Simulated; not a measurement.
Born–Oppenheimer molecular dynamics of C₂H₈BN₃ (14 atoms, charge 0, multiplicity 1). It goes on from the last frame of an earlier run, with new velocities.

All numbers below come from UKS PBE-D4/STO-3G.

```yaml
ensemble: NVE (Milne-controlled integrator)
time_step: 2.5 fs
steps_asked: 40
starting_velocities_drawn_for: 1000 K
seed: 130726
```

First frame:

```xyz
14
Properties=species:S:1:pos:R:3
B 0.650 -1.288 1.865
C 0.481 0.057 0.983
N 1.273 1.332 1.271
N -0.421 -0.328 -0.053
C -1.030 0.795 -1.022
N -0.011 1.150 -1.926
H -0.265 -2.167 1.990
H 1.532 -1.840 2.254
H 1.359 1.143 2.308
H 0.566 2.220 1.122
H -2.170 0.536 -1.098
H -1.268 1.830 -0.406
H -0.218 2.044 -2.472
H 0.192 0.547 -2.856
```

Question: What does the run give?

Answer: The run went to its last step.

* steps done: 40
* time covered: 100 fs
* mean temperature over the second half: 352249 K
* spread of the potential energy over the second half: 463.1 meV per atom
* mean potential energy of the second half above the start: 3069.9 meV per atom

The conserved energy changed by up to 66000 meV per atom, so the integration failed: the time step of 2.5 fs is too long for the fastest motions that this run met, and the later frames carry no physical meaning.

Question: What happens to the structure?

Answer: Parted: B1–C2 1.62 → 6.69 Å, B1–H7 1.28 → 29.53 Å, B1–H8 1.11 → 92.20 Å, N3–H9 1.06 → 102.74 Å, N3–H10 1.15 → 44.82 Å, N4–C5 1.60 → 4.05 Å. It ends as B + C + CN2 + H + H + H + H + H + H + H + H + N. Pairs count as bonded within 1.25 times the sum of covalent radii (0.12 Å more for H–H). This is one draw of velocities; another would differ in detail.

Question: How do temperature and energy run in time?

Answer: 
```json
{"time (fs)": "0.0", "T (K)": "1000", "potential energy less start (eV)": "0.000", "conserved less start (meV/atom)": "0.00"}
{"time (fs)": "7.5", "T (K)": "1843", "potential energy less start (eV)": "0.025", "conserved less start (meV/atom)": "95.26"}
{"time (fs)": "15.0", "T (K)": "83128", "potential energy less start (eV)": "12.323", "conserved less start (meV/atom)": "9979.50"}
{"time (fs)": "22.5", "T (K)": "64258", "potential energy less start (eV)": "12.511", "conserved less start (meV/atom)": "7902.25"}
{"time (fs)": "30.0", "T (K)": "107540", "potential energy less start (eV)": "21.023", "conserved less start (meV/atom)": "13305.66"}
{"time (fs)": "37.5", "T (K)": "98708", "potential energy less start (eV)": "31.024", "conserved less start (meV/atom)": "13041.52"}
{"time (fs)": "45.0", "T (K)": "179997", "potential energy less start (eV)": "28.284", "conserved less start (meV/atom)": "21852.13"}
{"time (fs)": "52.5", "T (K)": "181947", "potential energy less start (eV)": "32.024", "conserved less start (meV/atom)": "22335.35"}
{"time (fs)": "60.0", "T (K)": "206491", "potential energy less start (eV)": "47.714", "conserved less start (meV/atom)": "26175.39"}
{"time (fs)": "67.5", "T (K)": "396362", "potential energy less start (eV)": "38.557", "conserved less start (meV/atom)": "46557.89"}
{"time (fs)": "75.0", "T (K)": "399753", "potential energy less start (eV)": "42.330", "conserved less start (meV/atom)": "47203.14"}
{"time (fs)": "82.5", "T (K)": "393524", "potential energy less start (eV)": "45.474", "conserved less start (meV/atom)": "46737.56"}
{"time (fs)": "90.0", "T (K)": "429898", "potential energy less start (eV)": "49.027", "conserved less start (meV/atom)": "51021.35"}
{"time (fs)": "97.5", "T (K)": "414958", "potential energy less start (eV)": "50.104", "conserved less start (meV/atom)": "49443.01"}
```

The run took 86 s on 1 thread of AMD EPYC 9R45 96-Core Processor (Zen 5) (shared host), peak memory 0.16 GiB.
